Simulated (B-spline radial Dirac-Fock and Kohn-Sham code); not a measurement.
Auger parameter of rutherfordium: the M5 level and its strongest M5-NN line

The computed values come from an atomic code on a B-spline grid: Dirac-Fock energy differences between relaxed states, corrected for Breit and QED terms. The modified Auger parameter α′ is the binding energy plus the kinetic energy of the Auger electron; it does not depend on the energy zero. For free ions it tends to fall with charge, since less charge screens the final holes.

| species | configuration | binding 3d5/2 (eV) | Auger line | kinetic (eV) | α′ (eV) |
| --- | --- | --- | --- | --- | --- |
| Rf | [Rn] 5f14 6d2 7s2 | 5020.5 | N6N7 J=6 | 3555.3 | 8575.8 |
| Rf | [Rn] 5f14 6d3 7s1 | 5019.1 | N6N7 J=6 | 3557.3 | 8576.5 |
| Rf⁺ | [Rn] 5f14 6d1 7s2 | 5030.2 | N6N7 J=6 | 3543.8 | 8574.0 |
| Rf²⁺ | [Rn] 5f14 7s2 | 5041.4 | N6N7 J=6 | 3531.2 | 8572.6 |
| Rf³⁺ | [Rn] 5f14 7s1 | 5051.4 | N6N7 J=6 | 3520.3 | 8571.8 |
| Rf⁴⁺ | [Rn] 5f14 | 5062.1 | N6N7 J=6 | 3508.8 | 8570.9 |
